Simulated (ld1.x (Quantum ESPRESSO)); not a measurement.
# What one change does to a pseudopotential (Fr, TM)

ld1.x (Quantum ESPRESSO) 7.5 input, shortened:

```
&input
   title='Fr', zed=87., rel=2, dft='PBE', iswitch=3,
   config='[Rn] 6d1 7s0 7p0', rel_dist='average'
 /
 &inputp
   pseudotype=2, tm=.true., lloc=-1, rcloc=4.00,
   nlcc=.true., new_core_ps=.true.
 /
3
6S  1  0   2.00   0.00  1.70  1.70  0.0
6P  2  1   6.00   0.00  3.60  3.60  0.0
6D  3  2   1.00   0.00  4.15  4.15  0.0
 &test
   configts(1)='6s2 6p6 6d1 7s0 7p0'
 /
```

Open shells are filled in proportion to 2j + 1 (rel_dist='average').

Change: all radii but the core radius scaled by about 0.88 (s 1.48, p 3.16, d 3.64 bohr); local potential all-electron potential smoothed inside 3.50 bohr (lloc = -1).

Cutoffs: the cutoffs (Ry, on a coarse ladder) from which the occupation-weighted sum of valence levels, in a spherical-Bessel basis at the reference potential, stays within 10 and 1 mRy of its value at 400 Ry; they do not see the model core or the augmentation charge, which bear on the density cutoff. Errors are all-electron minus pseudo energies relative to the spin-unpolarised reference configuration.

Q: How do hardness, ghosts and transferability respond?

A: The potential gets harder (35 Ry and 70 Ry → 60 Ry and 120 Ry); a bound ghost appears in s, which as a rule spoils a file; the number of tests that count goes from 7 to 2. A smaller radius makes the pseudo-wave follow the all-electron one further in, where it bends more sharply, so more plane waves are needed.

| quantity | base | changed |
| --- | --- | --- |
| cutoff, loose | 35 Ry | 60 Ry |
| cutoff, tight | 70 Ry | 120 Ry |
| loose cutoff by channel (10 mRy a level) | s 35 Ry, p 8 Ry, d 6 Ry | s 40 Ry, p 6 Ry, d 6 Ry |
| bound ghosts | none | s |
| tests counted (converged, no solver errors) | 7 of 7 | 2 of 7 |
| error for 6s2 6p6 6d0 7s0 7p0, meV [ΔE 2.11 eV] | -0.6 | -0.3 |
| error for 6s2 6p6 6d0 7s0 7p1, meV [ΔE -0.34 eV] | -8.4 | +33 |

Changed file: Tests not counted: 6s2 6p6 6d0 7s1 7p0 (solver errors, printed error -1.9 eV); 6s2 6p6 6d0 7s0.5 7p0 (solver errors, printed error -498 meV); 6s1 6p6 6d0 7s1 7p0 (solver errors, printed error -2.2 eV); 6s2 6p5 6d0 7s1 7p0 (solver errors, printed error -2.3 eV); 6s2 6p6 6d0.5 7s0.5 7p0 (solver errors, printed error -1.3 eV). A true bound ghost makes a file unfit for plane-wave use even where its test errors are small: the radial tests pick states by their node count and pass the ghost by. Where a test does run into it, the solver fails or the error is huge.

Time and hardware: of two timed runs behind this, the shorter needed 2.7 s of wall time and the longer 3.1 s, on one thread (processor not recorded).
